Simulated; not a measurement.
Geometry optimisation, DFT PBE, scalar-relativistic, plane waves, PAW.

Input file:

```yaml
crystal:
  lattice:
    - [7.67918, 0.0, 0.0]
    - [0.0, 7.67918, 0.0]
    - [0.0, 0.0, 18.79802]
  atoms:
    - { symbol: H, position: [0.409392, 0.0, 0.0531971] }
    - { symbol: H, position: [0.090608, 0.0, 0.0531971] }
    - { symbol: H, position: [0.909392, 0.0, 0.0531971] }
    - { symbol: H, position: [0.590608, 0.0, 0.0531971] }
    - { symbol: H, position: [0.409392, 0.5, 0.0531971] }
    - { symbol: H, position: [0.090608, 0.5, 0.0531971] }
    - { symbol: H, position: [0.909392, 0.5, 0.0531971] }
    - { symbol: H, position: [0.590608, 0.5, 0.0531971] }
    - { symbol: Si, position: [0.25, 0.0, 0.0992392] }
    - { symbol: Si, position: [0.75, 0.0, 0.0992392] }
    - { symbol: Si, position: [0.25, 0.5, 0.0992392] }
    - { symbol: Si, position: [0.75, 0.5, 0.0992392] }
    - { symbol: Si, position: [0.25, 0.25, 0.1714542] }
    - { symbol: Si, position: [0.75, 0.25, 0.1714542] }
    - { symbol: Si, position: [0.25, 0.75, 0.1714542] }
    - { symbol: Si, position: [0.75, 0.75, 0.1714542] }
    - { symbol: Si, position: [0.0, 0.25, 0.2436693] }
    - { symbol: Si, position: [0.5, 0.25, 0.2436693] }
    - { symbol: Si, position: [0.0, 0.75, 0.2436693] }
    - { symbol: Si, position: [0.5, 0.75, 0.2436693] }
    - { symbol: Si, position: [0.0, 0.0, 0.3158843] }
    - { symbol: Si, position: [0.5, 0.0, 0.3158843] }
    - { symbol: Si, position: [0.0, 0.5, 0.3158843] }
    - { symbol: Si, position: [0.5, 0.5, 0.3158843] }
    - { symbol: Si, position: [0.25, 0.0969069, 0.3827797] }
    - { symbol: Si, position: [0.75, 0.0969069, 0.3827797] }
    - { symbol: Si, position: [0.25, 0.4030931, 0.3827797] }
    - { symbol: Si, position: [0.75, 0.4030931, 0.3827797] }
    - { symbol: F, position: [0.75, 0.0192055, 0.4680291] }
    - { symbol: F, position: [0.25, 0.4807945, 0.4680291] }
    - { symbol: F, position: [0.75, 0.4807945, 0.4680291] }
    - { symbol: O, position: [0.9052985, 0.6682802, 0.451538], spin: 1.0 }
magnetization:
  spin_polarized: true
basis:
  ecutwfc: 420.0
kpoints:
  mp_grid: { grid: [2, 2, 1] }
hamiltonian:
  xc: pbe
  pseudopotentials: { kind: paw, paw: { folder: soft_1 } }
scf:
  occupations: { method: gaussian, width: 0.02 }
  lower_state_search: "off"
relax:
  f_tol: 0.03
  max_steps: 60
  adjacent_minimum: "off"
  constraints: [{ sites: [0, 1, 2, 3, 4, 5, 6, 7, 8, 9, 10, 11] }]
```

Command:

```bash
$ dft run input.yaml --threads 4 --pin off --max-ram 10240MiB --backend cpu --events-out ev --progress --plain --runs-dir out
```

Q: Where does it end, and by what steps?

A: The forces met the threshold. Limits of this set-up: coarse k mesh, thin slab, slab without dipole correction, a typed lattice constant that wasn't relaxed here. After 16 steps the energy has fallen by 7.281 eV; O32 moved furthest, 1.72 Å. Joined: Si23–O32 (2.95 → 1.68 Å), Si28–O32 (2.69 → 1.64 Å).

| step | energy less start (eV) | largest force component (eV/Å) | accepted |
| --- | --- | --- | --- |
| 0 | 0.0000 | 2.342 | yes |
| 1 | -0.8969 | 1.500 | yes |
| 2 | -1.3397 | 1.353 | yes |
| 3 | -1.8296 | 2.111 | yes |
| 4 | -2.8019 | 3.712 | yes |
| 5 | -4.1480 | 3.013 | yes |
| 6 | -5.0762 | 2.377 | yes |
| 7 | -6.0476 | 1.902 | yes |
| 8 | -6.5811 | 2.243 | yes |
| 9 | -7.0390 | 1.163 | yes |
| 10 | -7.1998 | 0.593 | yes |
| 11 | -7.2539 | 0.352 | yes |
| 12 | -7.2631 | 0.502 | yes |
| 13 | -7.2792 | 0.091 | yes |
| 14 | -7.2808 | 0.043 | yes |
| 15 | -7.2812 | 0.035 | yes |
| 16 | -7.2814 | 0.008 | yes |

```xyz
32
Lattice="7.6792 0.0000 0.0000 0.0000 7.6792 0.0000 0.0000 0.0000 18.7980" Properties=species:S:1:pos:R:3
H 3.144 0.000 1.000
H 0.696 0.000 1.000
H 6.983 0.000 1.000
H 4.535 0.000 1.000
H 3.144 3.840 1.000
H 0.696 3.840 1.000
H 6.983 3.840 1.000
H 4.535 3.840 1.000
Si 1.920 0.000 1.865
Si 5.759 0.000 1.865
Si 1.920 3.840 1.865
Si 5.759 3.840 1.865
Si 1.877 1.920 3.194
Si 5.733 1.917 3.162
Si 1.949 5.759 3.257
Si 5.787 5.761 3.267
Si -0.064 1.965 4.538
Si 3.820 1.865 4.490
Si 0.039 5.799 4.663
Si 3.868 5.730 4.665
Si -0.011 0.102 5.979
Si 3.824 0.019 5.967
Si 0.164 3.840 5.971
Si 3.904 3.715 5.914
Si 1.925 0.710 7.146
Si 5.727 0.587 7.231
Si 2.037 3.105 7.136
Si 5.466 2.983 7.492
F 5.738 -0.139 8.686
F 1.991 3.714 8.640
F 4.971 3.225 9.005
O 6.818 3.899 7.300
```

Whether the end is a true minimum wasn't checked by a vibrational analysis.

Run time: 3.9 min on 4 threads of Arm Neoverse V2 (shared host), peak memory 2.4 GiB.
